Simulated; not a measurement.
Spin states of [C3H9Ge]+, started from a rough xTB geometry. Each multiplicity (1, 3) was relaxed separately from this start (or a copy with other small noise):

```xyz
13

C     -0.4020     1.4991    -0.1618
C     -0.2057     0.0489    -0.0156
C     -1.3012    -0.8603     0.1206
Ge     1.6979    -0.5854     0.0352
H     -1.3727     1.7194    -0.5800
H     -0.3239     1.9213     0.8385
H      0.4148     1.9558    -0.7364
H     -2.2784    -0.3844    -0.0417
H     -1.1164    -1.7044    -0.5715
H     -1.2275    -1.3536     1.0964
H      1.6512    -1.9823     0.7023
H      2.0029    -0.6907    -1.4002
H      2.4612     0.4166     0.7143
```

Charge 1. Energies are electronic, without zero-point terms. Only these multiplicities were tried. The multiplicity alone is fixed; the spatial state is the one that the search reached.

**Question.** What spin state does PBE0/def2-TZVP (unrestricted) prefer here?

**Answer.** Singlet < triplet. The singlet lies lowest; the triplet follows 50.4 kcal/mol above it.

```tsv
state	ΔE (kcal/mol)	<S²>	point group	bonding	Hessian
singlet	0.0	0.00	C1	same bonds	minimum
triplet	50.4	2.01	Cs	same bonds	minimum
```

- singlet: Bonds (Å): C1–C2 1.442, C1–H5 1.092, C1–H6 1.116, C1–H7 1.091, C2–C3 1.443, C2–Ge4 2.011, C3–H8 1.092, C3–H9 1.115 (the first ones only); angles (°): C2–C1–H5 115.1, C2–C1–H6 100.3, C2–C1–H7 115.2, H5–C1–H6 105.9, H5–C1–H7 113.6, H6–C1–H7 104.7, C1–C2–C3 119.8, C1–C2–Ge4 119.4 (the first ones only).
- triplet: Bond lengths (Å): C1–C2 1.458, C1–H5 1.104, C1–H6 1.098, C1–H7 1.093, C2–C3 1.458, C2–Ge4 2.226, C3–H8 1.104, C3–H9 1.093 (the first ones only); angles (°): C2–C1–H5 105.8, C2–C1–H6 113.7, C2–C1–H7 113.5, H5–C1–H6 107.9, H5–C1–H7 106.2, H6–C1–H7 109.3, C1–C2–C3 136.8, C1–C2–Ge4 106.6 (the first ones only).
